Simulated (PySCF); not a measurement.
CF3C(O)NHCH3, C3H4F3NO.
Z-matrix (Å and degrees, PBE0-D3(BJ)/def2-SVP geometry), rows numbered from 1:
```
C 
N   1  1.4393
C   2  1.3477  1  122.02
O   3  1.2086  2  126.63  1    -0.73
C   3  1.5415  2  114.16  1  -179.88
F   5  1.3264  3  110.04  2   112.87
F   5  1.3447  3  112.23  2    -7.06
F   5  1.3236  3  110.17  2  -127.31
H   1  1.1013  2  111.31  3  -117.66
H   1  1.0975  2  107.65  3     1.57
H   1  1.1011  2  111.26  3   120.81
H   2  1.0116  1  119.77  3   177.89
```

Linear response at wB97X-D/def2-SVPD (PySCF, frozen core in the response, non-relativistic). Geometry: PBE0-D3(BJ)/def2-SVP, one conformer, isolated molecule.

Static isotropic polarisability: 51.48 au (7.63 Å³), principal values 41.3, 51.5, 61.6 au.

Task: What is the polarisability at 1064 nm and at the sodium D line?

Result: 51.80 au at 1064 nm (+0.6 %), 52.56 au at 589.3 nm (+2.1 %). The rise at 589.3 nm is 3.36 times that at 1064 nm; a pure ω² law gives 3.26. The lowest singlet lies at 218 nm, shorter than both wavelengths.

Task: What is the isotropic C6 coefficient between two such molecules, C6 = (3/π)∫α(iω)² dω?

Result: 1356 au (Eh·bohr⁶) by a ten-point quadrature over imaginary frequencies, which is 811 eV·Å⁶ or 78.2 J·nm⁶/mol.

Task: Which effective excitation energy ω̄ makes London's formula C6 = (3/4)α²ω̄ exact here?

Result: ω̄ = 4·C6/(3α²) = 0.682 Eh = 18.6 eV. A one-pole form α(ω) = α/(1 − ω²/ω̄²) fitted to the 1064 nm value gives 14.8 eV. London's choice of the ionisation energy (10.51 eV, ΔSCF at the same level) gives C6 = 768 au, 43 % too low.

Task: What n − 1 at the D line would an ideal gas of it have at 273.15 K and 1 atm (2.6868 × 10¹⁹ cm⁻³), by n − 1 = 2π·N·α′?

Result: 13.15 × 10⁻⁴, a formal value whether or not that pressure can be reached.

Task: What three-body coefficient follows from the one-pole estimate C9 = (3/4)·α·C6?

Result: 52400 au. This is an estimate from the two numbers above, not a computed integral.

Task: How many electrons N does the Slater–Kirkwood formula C6 = (3/4)·√N·α^(3/2) need to give this C6?

Result: N = (4·C6/3)²/α³ = 24.0; the species has 64 electrons in all.

Task: The lowest 6 singlets have (eV, f): 5.68, 0.001; 7.22, 0.227; 7.66, 0.002; 8.37, 0.044; 8.80, 0.028; 9.26, 0.004. What share of the static polarisability do they carry in the sum over states α = Σ f/ω²?

Result: 4.02 au, 7.8 % of α; the largest term, 3.22 au, is that of the state at 7.22 eV. Their oscillator strengths add up to 0.30. Higher states carry the rest.

The run took about 60 s of CPU time (one thread, shared machine). This is the whole response run at wB97X-D/def2-SVPD, SCF included.

wB97X-D is run here without its empirical dispersion term; that term would change no orbital, density or response property at a fixed geometry.
